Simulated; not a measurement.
Z-matrix (Å, degrees):
```
As
Si 1 2.3931
Si 2 2.3528 1 112.52
H 3 1.5021 2 111.53 1 69.21
H 3 1.5047 4 108.88 2 123.57
H 3 1.5074 4 108.86 5 118.12
Si 2 2.3551 3 109.58 4 -164.53
H 7 1.5009 2 113.79 3 -64.56
H 7 1.5027 8 109.41 2 123.67
H 7 1.5085 8 108.58 9 118.31
Si 2 2.3649 3 108.44 4 -51.03
H 11 1.5017 2 112.13 3 98.68
H 11 1.5059 12 109.02 2 -121.12
H 11 1.5064 12 109.29 13 -118.57
Si 1 2.3983 2 101.37 3 45.22
Si 15 2.3542 1 115.38 2 43.18
H 16 1.5024 15 112.57 1 -65.76
H 16 1.5030 17 109.64 5 -142.24
H 16 1.5084 17 108.43 18 -118.49
Si 15 2.3570 16 103.76 17 173.95
H 20 1.5017 15 112.49 16 -170.05
H 20 1.5051 21 109.70 15 123.76
H 20 1.5074 21 108.94 22 118.53
Si 15 2.3654 16 107.46 17 58.74
H 24 1.5044 15 112.02 16 -113.13
H 24 1.5053 25 108.95 4 178.94
H 24 1.5072 25 108.88 26 118.20
Si 1 2.5342 2 104.87 3 150.68
Si 28 2.3539 1 101.53 2 61.04
H 29 1.5051 28 112.49 1 -98.33
H 29 1.5072 30 108.55 9 149.94
H 29 1.5095 30 108.27 9 -92.94
Si 28 2.3563 29 111.60 30 41.75
H 33 1.5042 28 111.43 29 -68.18
H 33 1.5051 34 108.95 8 81.49
H 33 1.5103 34 108.24 35 117.37
Si 28 2.3630 29 105.62 30 159.69
H 37 1.5067 28 110.94 29 -1.31
H 37 1.5068 38 108.51 31 107.46
H 37 1.5092 38 107.91 39 117.36
Si 1 2.5812 2 99.84 3 -64.60
Si 41 2.3536 1 108.18 2 146.14
H 42 1.5054 41 111.39 1 -103.92
H 42 1.5070 43 108.63 26 -35.63
H 42 1.5081 43 108.39 44 -117.01
Si 41 2.3561 42 108.44 43 37.08
H 46 1.5056 41 110.30 42 -51.57
H 46 1.5060 47 108.67 4 38.95
H 46 1.5104 47 108.43 48 116.84
Si 41 2.3566 42 102.94 43 153.24
H 50 1.5054 41 112.94 42 -173.58
H 50 1.5072 51 108.47 12 -125.08
H 50 1.5089 51 108.12 12 117.47
```
Charge 0, spin multiplicity 2.

Q: Give the highest occupied spin orbital, vertical electron affinity (Delta-SCF), vertical ionisation energy (Delta-SCF), dipole moment and total energy at the level PBE-D3(BJ)/def2-SVP.

A: 
```
Quantity                                        Value
--------------------------------------  -------------
highest occupied spin orbital                -4.05 eV
vertical electron affinity (Delta-SCF)        2.00 eV
vertical ionisation energy (Delta-SCF)        5.69 eV
dipole moment                                  1.25 D
total energy                            -6884.9458 Ha
```
